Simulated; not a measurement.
## adamantane-like cage (HGe)3(2,2,2-trifluoroethylGe)O6 (charge 0, multiplicity 1)

Computed with CAM-B3LYP-D3(BJ)/def2-SVP // PBE0-D3(BJ)/def2-SVP.

| Property | Value |
|---|---|
| HOMO | -10.36 eV |
| dipole moment | 1.77 D |
| LUMO | 0.85 eV |
| HOMO–LUMO gap | 11.22 eV |
| total energy | -9137.0363 Ha |
| cost | about 90 core-seconds (a rough figure) |

Bond lengths (Å): Ge1–O5 1.775, Ge1–O6 1.780, Ge1–O7 1.779, Ge1–C14 1.929, Ge2–O5 1.780, Ge2–O9 1.779, Ge2–O10 1.780, Ge2–H11 1.516, Ge3–O6 1.781, Ge3–O8 1.779, Ge3–O10 1.779, Ge3–H12 1.517, Ge4–O7 1.781, Ge4–O8 1.780, Ge4–O9 1.779, Ge4–H13 1.517, C14–C15 1.505, C14–H19 1.099, C14–H20 1.099, C15–F16 1.333, C15–F17 1.337, C15–F18 1.337. Bond angles (°): O5–Ge1–O6 105.9, O5–Ge1–O7 106.2, O5–Ge1–C14 115.4, O6–Ge1–O7 105.6, O6–Ge1–C14 110.8, O7–Ge1–C14 112.1, O5–Ge2–O9 105.6, O5–Ge2–O10 105.4, O5–Ge2–H11 113.1, O9–Ge2–O10 105.6, O9–Ge2–H11 113.2, O10–Ge2–H11 113.2, O6–Ge3–O8 105.6, O6–Ge3–O10 105.6, O6–Ge3–H12 113.0, O8–Ge3–O10 105.7, O8–Ge3–H12 113.1, O10–Ge3–H12 113.1, O7–Ge4–O8 105.4, O7–Ge4–O9 105.7, O7–Ge4–H13 113.1, O8–Ge4–O9 105.7, O8–Ge4–H13 113.1, O9–Ge4–H13 113.2, Ge1–O5–Ge2 116.5, Ge1–O6–Ge3 116.3, Ge1–O7–Ge4 116.4, Ge3–O8–Ge4 116.8, Ge2–O9–Ge4 116.9, Ge2–O10–Ge3 116.8, Ge1–C14–C15 114.8, Ge1–C14–H19 106.8, Ge1–C14–H20 108.3, C15–C14–H19 108.9, C15–C14–H20 109.3, H19–C14–H20 108.4, C14–C15–F16 111.7, C14–C15–F17 111.0, C14–C15–F18 111.4, F16–C15–F17 107.4, F16–C15–F18 107.8, F17–C15–F18 107.3.
Charge 0, spin multiplicity 1.
